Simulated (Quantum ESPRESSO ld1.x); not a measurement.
Results of a calculation; reference values are marked as such.
Rn4+, 82 electrons, occupied as [Xe] 4f14 5d9.5 6s2 6p2 5f0.5 (fractional occupations, a model configuration).

Code: ld1.x of Quantum ESPRESSO 7.5. Model: Dirac Kohn-Sham, revPBE, spin-unpolarised, spherical densities, point nucleus; open shells are shared between the two j in proportion to 2j + 1.

Energy parts (hartree):
| part | energy |
|---|---|
| total | -23616.84 |
| kinetic | 28037.55 |
| electron-nucleus | -60081.95 |
| Hartree | 8850.81 |
| exchange-correlation | -423.25 |

Orbitals (lengths in bohr, moments of r in powers of bohr; <r^-3> diverges for s and p1/2):
orbital      occ.  eigenvalue (hartree)      <r>   <1/r>  <r^-3>
1s1/2           2              -3620.03  0.01503   109.5       -
2s1/2           2              -659.967  0.06248   27.30       -
2p1/2           2              -634.829  0.05102   27.21       -
2p3/2           4              -533.708  0.06045   21.08   27700
3s1/2           2              -163.144   0.1625   9.984       -
3p1/2           2              -151.788   0.1532   9.884       -
3p3/2           4              -128.914   0.1703   8.274    6674
3d3/2           4              -110.573   0.1475   8.175    1178
3d5/2           6              -105.787   0.1526   7.830   940.5
4s1/2           2              -40.2163   0.3563   4.258       -
4p1/2           2              -35.2184   0.3563   4.145       -
4p3/2           4              -29.4685   0.3914   3.590    1690
4d3/2           4              -21.4074   0.3923   3.401   274.7
4d5/2           6              -20.3364   0.4032   3.280   213.8
4f5/2           6              -9.81441   0.4041   2.976   49.70
4f7/2           8              -9.55542   0.4099   2.930   46.88
5s1/2           2              -9.09515   0.7681   1.826       -
5p1/2           2              -7.28308   0.8093   1.709       -
5p3/2           4              -6.07326   0.8916   1.508   352.8
5d3/2         3.8              -3.46682    1.041   1.266   43.82
5d5/2         5.7              -3.29919    1.073   1.223   33.61
5f5/2    0.214286              -0.94831    1.993  0.6498   2.179
5f7/2    0.285714              -0.93779    2.024  0.6384   2.024
6s1/2           2              -2.31336    1.730  0.7580       -
6p1/2    0.666667              -1.82020    1.932  0.6716       -
6p3/2     1.33333              -1.61943    2.121  0.6038   58.79

The highest occupied level is 5f7/2 at -25.519 eV. Summed over all electrons, <r^2> = 43.48 bohr^2, which gives a Langevin (diamagnetic) susceptibility term of -34.4 x 10^-6 cm^3/mol. The density falls to 0.001 e/bohr^3 at r = 3.62 bohr.

Timing: the calculation behind this took 1.1 s of wall time on one thread (processor not recorded).
